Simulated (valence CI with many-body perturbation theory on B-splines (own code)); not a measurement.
Mt XLIV: electric-dipole lines

Level of theory: relativistic CI+MBPT: six valence electrons over a frozen Dirac-Fock core [Kr] 4d10 4f14, a basis of 9 s, 9 p, 8 d, 6 f, 3 g, 1 h functions for each j, with the one-electron correlation potential Σ1, the two-electron term Σ2, the three-electron term Σ3, Breit, model QED; selected CI, second order for the rest, scaled by the run's own slope (own B-spline code, finite nucleus).

The last digits are not significant, and no measured levels were compared; by estimate large intervals hold to a few tenths of a per cent, small ones and those within an open d or f shell to about a per cent. The list stops below the first excitations out of the core. The start configuration was taken from a lighter ion of the sequence.

Lines 1 to 37 of 37 in falling wavelength, among levels below 338.77 eV, chosen from the strongest by gf and those to the six lowest levels. Wavelengths and rates use the calculated energies. Electric multipoles are in the length gauge with retardation, E1 and E2 with the static RPA response of the core. Weak lines are less certain than strong ones. Lines between different terms over intervals too small for the method are left out, as are lines whose strength nearly cancels. The highest levels of a list are the least certain.

Levels are named by their leading jj configuration (3d3/2^4 stands for four electrons in 3d with j = 3/2), which in mixed levels can hold well under half, so a name can repeat and another be missing.

```tsv
λ vac (nm)	Upper	Lower	A (s⁻¹)	S (a.u.)
192.3	(5s^2 5p1/2 5p3/2^3) J=1	(5s^2 5p1/2^2 5p3/2 5d5/2) J=1	9.05e+01	9.53e-07
163.2	(5s 5p1/2^2 5p3/2^3) J=2	(5s^2 5p1/2^2 5d3/2^2) J=2	6.67e+01	7.15e-07
126.0	(5s^2 5p1/2 5p3/2^3) J=2	(5s^2 5p1/2^2 5p3/2 5d5/2) J=1	1.18e+04	5.82e-05
117.7	(5s 5p1/2^2 5p3/2^3) J=1	(5s^2 5p1/2^2 5d3/2^2) J=0	9.25e+02	2.23e-06
95.92	(5s^2 5p1/2 5p3/2^3) J=2	(5s^2 5p1/2^2 5p3/2 5d5/2) J=3	3.58e+03	7.79e-06
69.38	(5s 5p1/2^2 5p3/2^3) J=1	(5s^2 5p1/2^2 5d3/2^2) J=2	2.56e+03	1.27e-06
69.38	(5s^2 5p1/2 5p3/2^3) J=1	(5s^2 5p1/2^2 5p3/2 5d5/2) J=2	1.35e+05	6.67e-05
58.30	(5s^2 5p1/2 5p3/2^3) J=2	(5s^2 5p1/2^2 5p3/2 5d5/2) J=2	3.16e+05	1.54e-04
21.83	(5s^2 5p1/2 5p3/2^3) J=1	(5s^2 5p1/2^2 5p3/2 5d3/2) J=1	1.33e+05	2.05e-06
21.48	(5s^2 5p1/2 5p3/2^3) J=1	(5s^2 5p1/2^2 5p3/2 5d3/2) J=0	1.19e+06	1.75e-05
20.69	(5s^2 5p1/2 5p3/2^3) J=2	(5s^2 5p1/2^2 5p3/2 5d3/2) J=3	1.28e+06	2.80e-05
20.69	(5s^2 5p1/2 5p3/2^3) J=1	(5s^2 5p1/2^2 5p3/2 5d3/2) J=2	1.04e+06	1.37e-05
20.60	(5s^2 5p1/2 5p3/2^3) J=2	(5s^2 5p1/2^2 5p3/2 5d3/2) J=1	5.16e+06	1.11e-04
19.58	(5s^2 5p1/2 5p3/2^3) J=2	(5s^2 5p1/2^2 5p3/2 5d3/2) J=2	8.89e+05	1.65e-05
11.82	(5s 5p1/2^2 5p3/2^3) J=2	(5s^2 5p1/2 5p3/2^3) J=2	1.75e+10	7.11e-02
11.57	(5s^2 5p1/2^2 5d3/2^2) J=2	(5s^2 5p1/2^2 5p3/2 5d5/2) J=1	1.74e+08	6.67e-04
11.45	(5s 5p1/2^2 5p3/2^3) J=2	(5s^2 5p1/2 5p3/2^3) J=1	2.13e+10	7.90e-02
11.25	(5s^2 5p1/2^2 5d3/2^2) J=2	(5s^2 5p1/2^2 5p3/2 5d5/2) J=3	1.41e+08	4.95e-04
10.83	(5s^2 5p1/2^2 5d3/2^2) J=0	(5s^2 5p1/2^2 5p3/2 5d5/2) J=1	1.08e+08	6.75e-05
10.77	(5s 5p1/2^2 5p3/2^3) J=1	(5s^2 5p1/2 5p3/2^3) J=2	5.45e+10	1.01e-01
10.46	(5s 5p1/2^2 5p3/2^3) J=1	(5s^2 5p1/2 5p3/2^3) J=1	1.04e+10	1.76e-02
10.46	(5s^2 5p1/2^2 5d3/2^2) J=2	(5s^2 5p1/2^2 5p3/2 5d5/2) J=2	2.44e+07	6.89e-05
8.068	(5s^2 5p1/2^2 5p3/2 5d3/2) J=1	(5s^2 5p1/2^2 5p3/2^2) J=0	2.04e+10	1.59e-02
7.886	(5s^2 5p1/2^2 5d3/2^2) J=2	(5s^2 5p1/2^2 5p3/2 5d3/2) J=3	2.56e+10	3.09e-02
7.873	(5s^2 5p1/2^2 5d3/2^2) J=2	(5s^2 5p1/2^2 5p3/2 5d3/2) J=1	3.30e+10	3.97e-02
7.847	(5s^2 5p1/2^2 5p3/2 5d3/2) J=2	(5s^2 5p1/2^2 5p3/2^2) J=2	3.12e+10	3.72e-02
7.719	(5s^2 5p1/2^2 5d3/2^2) J=2	(5s^2 5p1/2^2 5p3/2 5d3/2) J=2	3.39e+10	3.84e-02
7.694	(5s^2 5p1/2^2 5p3/2 5d3/2) J=1	(5s^2 5p1/2^2 5p3/2^2) J=2	5.76e+10	3.88e-02
7.681	(5s^2 5p1/2^2 5p3/2 5d3/2) J=3	(5s^2 5p1/2^2 5p3/2^2) J=2	5.77e+09	9.04e-03
7.522	(5s^2 5p1/2^2 5d3/2^2) J=0	(5s^2 5p1/2^2 5p3/2 5d3/2) J=1	1.18e+11	2.47e-02
6.197	(5s^2 5p1/2^2 5p3/2 5d5/2) J=2	(5s^2 5p1/2^2 5p3/2^2) J=2	4.42e+11	2.60e-01
6.077	(5s^2 5p1/2^2 5p3/2 5d5/2) J=1	(5s^2 5p1/2^2 5p3/2^2) J=0	7.09e+11	2.36e-01
5.949	(5s^2 5p1/2^2 5p3/2 5d5/2) J=3	(5s^2 5p1/2^2 5p3/2^2) J=2	1.29e+12	9.38e-01
5.862	(5s^2 5p1/2^2 5p3/2 5d5/2) J=1	(5s^2 5p1/2^2 5p3/2^2) J=2	8.13e+10	2.42e-02
3.801	(5s 5p1/2^2 5p3/2^3) J=2	(5s^2 5p1/2^2 5p3/2^2) J=2	1.61e+12	2.19e-01
3.768	(5s 5p1/2^2 5p3/2^3) J=1	(5s^2 5p1/2^2 5p3/2^2) J=0	1.06e+12	8.42e-02
3.685	(5s 5p1/2^2 5p3/2^3) J=1	(5s^2 5p1/2^2 5p3/2^2) J=2	2.29e+12	1.69e-01
```

Time and hardware: the run behind this needed 6.5 min on one thread of Intel Xeon at 2.3 GHz. The host was shared with other jobs.
